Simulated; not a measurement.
The numbers below are computed, except where a source is named.
Kinetic energies: the exact non-interacting value of the Kohn-Sham orbitals and orbital-free approximations, as 100 (|E| - |E exact|)/|E exact|, negative where the magnitude is too small. Species: No [Rn] 5f14 7s2; Li2+ 1s1; Tl2+ [Xe] 4f14 5d10 6s1; Mg+ [Ne] 3s1. Level of theory: non-relativistic Kohn-Sham, LDA (Slater exchange, Perdew-Wang correlation), spin-polarised, spherical densities, point nucleus (a radial shooting solver on a logarithmic mesh with Libxc functionals). Every spin shell is full or empty, so the densities are truly spherical. Functionals are evaluated on that one density, not self-consistently.

functional	No	Li2+	Tl2+	Mg+
exact (hartree)	32775.1	4.38013	18949.9	198.278
Thomas-Fermi	-4.26	-8.47	-4.60	-7.95
von Weizsacker	-67.41	0.00	-64.77	-33.78
TF + vW	+28.33	+91.53	+30.63	+58.27
TF + vW/5	+2.26	+11.53	+2.45	+5.30
LC94	+0.04	+2.15	+0.02	+0.04
Perdew 92	-0.63	+2.66	-0.68	-0.57
Thakkar	-0.84	+2.35	-0.79	-0.07
Pearson	-0.76	-2.42	-0.84	-2.01
PG1	+11.29	+55.09	+12.33	+27.83
DePristo-Kress	-0.20	+2.79	-0.20	-0.09

Cost: 4 timed runs behind this took 0.09 to 0.52 s of wall time each, on one thread (processor not recorded).
